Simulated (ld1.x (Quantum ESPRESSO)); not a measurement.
**copper PAW: all-electron and pseudo phase curves**

- Element: copper (Cu)
- Generator: ld1.x (Quantum ESPRESSO) 7.5
- Type: PAW
- Functional: PBE
- Relativity: non-relativistic
- Frozen core: [Ar]
- Valence charge: 11
- Reference configuration: 3d10 4s0.75 4p0.25
- Partial waves: 4s (bound): rcut 1.85, rcutus 2.45 bohr; 4s channel at 2.3 Ry: rcut 1.85, rcutus 2.45 bohr; 4p (bound): rcut 2.75, rcutus 3.80 bohr; 4p channel at 0.4 Ry: rcut 2.75, rcutus 3.80 bohr; 3d (bound): rcut 0.80, rcutus 1.00 bohr; 3d channel at 0.75 Ry: rcut 0.80, rcutus 1.00 bohr
- Local potential: all-electron potential smoothed inside 2.95 bohr (lloc = -1)
- Core correction: Bessel-smoothed model core inside 0.95 bohr
- Augmentation charge: GAUSS, radius 0.60 bohr

The phase is arctan(r·u′/u) with u = r·R(r), unwrapped; energies in Ry, scanned from -2 to 5 Ry. A pole is an energy at which the radial function vanishes at the test radius. The pseudo phase is shifted by a multiple of π to meet the all-electron one at the reference energy, and phase errors are pseudo minus all-electron; the curves can meet again beyond the range given. Levels narrower than the energy grid can be missing from the lists of poles.

| channel | radius (bohr) | reference energy (Ry) | poles, all-electron | poles, pseudo | unbroken range about the reference energy with phases within 0.05 rad | phase error 1 Ry above the reference energy (rad) |
| --- | --- | --- | --- | --- | --- | --- |
| s | 4.11 | -0.36 | -0.12, 2.45 | -0.12, 2.45 | below 4.2 | -0.000 |
| p | 4.11 | -0.08 | 0.43, 3.08 | 0.43, 2.87 | below 1.4 | -0.001 |
| d | 4.11 | -0.43 | -0.41, 1.43, 4.30 | -0.41, 1.43, 4.38 | below 2.6 | +0.000 |

Phases in the p channel:

```
E (Ry)  all-electron  pseudo
 -2.00         1.391   1.391
 -1.76         1.378   1.378
 -1.52         1.361   1.361
 -1.28         1.339   1.339
 -1.04         1.308   1.308
 -0.80         1.260   1.260
 -0.56         1.172   1.172
 -0.32         0.945   0.945
 -0.08        -0.170  -0.170
  0.16        -1.308  -1.308
  0.40        -1.552  -1.552
  0.64        -1.670  -1.670
  0.88        -1.772  -1.773
  1.12        -1.920  -1.925
  1.36        -2.277  -2.316
  1.60        -3.467  -3.615
  1.84        -4.255  -4.315
  2.08        -4.478  -4.513
  2.32        -4.577  -4.604
  2.56        -4.635  -4.660
  2.80        -4.676  -4.702
  3.04        -4.708  -4.737
  3.28        -4.737  -4.772
  3.52        -4.764  -4.811
  3.76        -4.795  -4.862
  4.00        -4.832  -4.943
  4.24        -4.885  -5.115
  4.48        -4.974  -5.743
  4.72        -5.179  -7.132
  4.96        -5.974  -7.533
```

Run time: the run behind this needed 1.6 s of wall time on one thread (processor not recorded).
